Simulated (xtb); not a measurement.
H$_{9}$PSi$_{3}$, charge +2, triplet, geometry from GFN2-xTB of the parent state (a state made from the parent by changing its charge; the spin is typed, not shown lowest); GFN1-xTB (xtb 6.7.1).

xtb was given this input:
```
$ xtb mol.xyz --gfn 1 --chrg 2 --uhf 2 --json

# file mol.xyz
13

Si    -0.76269209     1.81264430    -1.17752802
P      0.00471359    -0.00497380    -0.01293666
Si     2.25368306    -0.34757417     0.26066513
Si    -1.49382621    -1.46128209     0.92595130
H      0.46636718     2.48448747    -1.58733297
H     -1.56421063     2.52973589    -0.18929405
H     -1.53400354     1.21340005    -2.26357662
H      2.84356753     0.48195750    -0.78533161
H      2.39598724    -1.78812083     0.06958047
H      2.50046027     0.11265064     1.62515535
H     -0.71985620    -2.69107204     1.06320692
H     -2.57454756    -1.50552230    -0.05453140
H     -1.84477451    -0.81594199     2.18893598
```

The log (banner, timings and long lists left out):

```
   ID    Z sym.   atoms
    1   14 Si     1, 3, 4
    2   15 P      2
    3    1 H      5-13

           -------------------------------------------------
          |                Calculation Setup                |
           -------------------------------------------------

           -------------------------------------------------
          |                 G F N 1 - x T B                 |
           -------------------------------------------------

          ...................................................
          :                      SETUP                      :
          :.................................................:
          :  # basis functions                  58          :
          :  # atomic orbitals                  54          :
          :  # shells                           30          :
          :  # electrons                        24          :
          :  # halogen bonds                     0          :
          :  max. iterations                   250          :
          :  Hamiltonian                  GFN1-xTB          :
          :  restarted?                      false          :
          :  GBSA solvation                  false          :
          :  PC potential                    false          :
          :  electronic temp.          300.0000000     K    :
          :  accuracy                    1.0000000          :
          :  -> integral cutoff          0.2500000E+02      :
          :  -> integral neglect         0.1000000E-07      :
          :  -> SCF convergence          0.1000000E-05 Eh   :
          :  -> wf. convergence          0.2000000E-04 e    :
          :  Broyden damping             0.4000000          :
          :  net charge                          2          :
          :  unpaired electrons                  2          :
          ...................................................

 iter      E             dE          RMSdq      gap      omega  full diag
   1    -11.8768957 -0.118769E+02  0.573E+00    5.03       0.0  T
   2    -11.6818687  0.195027E+00  0.460E+00    5.18       1.0  T
   3    -11.4944911  0.187378E+00  0.379E+00    3.54       1.0  T
   4    -11.9819585 -0.487467E+00  0.121E+00    4.70       1.0  T
   5    -12.0156554 -0.336969E-01  0.383E-01    4.85       1.0  T
   6    -12.0173119 -0.165649E-02  0.151E-01    4.94       1.0  T
   7    -12.0182780 -0.966161E-03  0.510E-02    4.94       1.0  T
   8    -12.0183072 -0.291955E-04  0.329E-02    4.93       1.0  T
   9    -12.0183358 -0.286160E-04  0.728E-03    4.93       3.8  T
  10    -12.0183372 -0.134011E-05  0.111E-03    4.93      24.9  T
  11    -12.0183372 -0.306598E-07  0.530E-04    4.93      52.3  T
  12    -12.0183372  0.172609E-07  0.907E-04    4.93      30.6  T
  13    -12.0183372 -0.229865E-07  0.739E-05    4.93     375.1  T
  14    -12.0183372  0.713296E-10  0.854E-05    4.93     324.6  T

   *** convergence criteria satisfied after 14 iterations ***

 transition dipole moment (au) for excitation:          12          13
     X       Y       Z
   0.0157   0.0051   0.1475  total (au/Debye):    0.148   0.377
 dE (eV)             :    0.562
 oscillator strength :  0.42856E-03

         :::::::::::::::::::::::::::::::::::::::::::::::::::::
         ::                     SUMMARY                     ::
         :::::::::::::::::::::::::::::::::::::::::::::::::::::
         :: total energy             -11.922599315022 Eh    ::
         :: gradient norm              0.008580294690 Eh/a0 ::
         :: HOMO-LUMO gap              4.932903477655 eV    ::
         ::.................................................::
         :: SCC energy               -12.018337223050 Eh    ::
         :: -> electrostatic           0.308086387700 Eh    ::
         :: repulsion energy           0.101549431797 Eh    ::
         :: dispersion energy         -0.005811523769 Eh    ::
         :: halogen bond corr.         0.000000000000 Eh    ::
         :: add. restraining           0.000000000000 Eh    ::
[...]
         8        2.0000           -0.7836717             -21.3248
         9        2.0000           -0.7824361             -21.2912
        10        2.0000           -0.7816640             -21.2702
        11        1.5554           -0.7674288             -20.8828
        12        1.4446           -0.7670059             -20.8713
        13        1.0000           -0.7463620             -20.3095 (HOMO)
        14                         -0.5650811             -15.3766 (LUMO)
        15                         -0.5626882             -15.3115
        16                         -0.5564227             -15.1410
        17                         -0.5408512             -14.7173
        18                         -0.5322043             -14.4820
        19                         -0.5280778             -14.3697
        20                         -0.5221547             -14.2086
        21                         -0.5111581             -13.9093
        22                         -0.5053839             -13.7522
        23                         -0.4902636             -13.3408
        24                         -0.4885776             -13.2949
       ...                                ...                  ...
        54                          1.0972853              29.8587
      -------------------------------------------------------------
                  HL-Gap            0.1812809 Eh            4.9329 eV
             Fermi-level           -0.7114694 Eh          -19.3601 eV

  Mulliken/CM5 charges         n(s)   n(p)   n(d)
     1Si    0.53683  0.27971   1.389  1.511  0.564
     2P     0.04528  0.03919   1.788  3.023  0.143
     3Si    0.53811  0.28096   1.389  1.508  0.564
     4Si    0.53504  0.27795   1.388  1.514  0.563
     5H     0.03466  0.12130   0.965  0.000  0.000
     6H     0.04143  0.12768   0.959  0.000  0.000
     7H     0.03932  0.12556   0.961  0.000  0.000
     8H     0.03455  0.12115   0.965  0.000  0.000
     9H     0.03725  0.12365   0.963  0.000  0.000
    10H     0.04248  0.12861   0.958  0.000  0.000
    11H     0.03742  0.12401   0.963  0.000  0.000
    12H     0.04005  0.12652   0.960  0.000  0.000
    13H     0.03759  0.12370   0.962  0.000  0.000

Wiberg/Mayer (AO) data.
largest (>0.10) Wiberg bond orders for each atom

 ---------------------------------------------------------------------------
     #   Z sym  total        # sym  WBO       # sym  WBO       # sym  WBO
 ---------------------------------------------------------------------------
     1  14 Si   3.528 --     7 H    0.830     5 H    0.829     6 H    0.825
                             2 P    0.821
     2  15 P    2.921 --     4 Si   0.827     1 Si   0.821     3 Si   0.814
     3  14 Si   3.525 --     8 H    0.832     9 H    0.830    10 H    0.826
                             2 P    0.814
     4  14 Si   3.531 --    13 H    0.834     2 P    0.827    11 H    0.825
                            12 H    0.822
     5   1 H    0.940 --     1 Si   0.829
     6   1 H    0.959 --     1 Si   0.825
     7   1 H    0.965 --     1 Si   0.830
     8   1 H    0.943 --     3 Si   0.832
     9   1 H    0.955 --     3 Si   0.830
    10   1 H    0.966 --     3 Si   0.826
    11   1 H    0.942 --     4 Si   0.825
    12   1 H    0.948 --     4 Si   0.822
    13   1 H    0.975 --     4 Si   0.834
 ---------------------------------------------------------------------------

Topologies differ in total number of bonds
Writing topology from bond orders to xtbtopo.mol

 dipole moment from electron density (au)
     X       Y       Z
  -0.0334   0.0059   0.0284  total (Debye):    0.112

           -------------------------------------------------
          | TOTAL ENERGY              -11.922599315022 Eh   |
          | GRADIENT NORM               0.008580294690 Eh/α |
          | HOMO-LUMO GAP               4.932903477655 eV   |
           -------------------------------------------------

normal termination of xtb
```
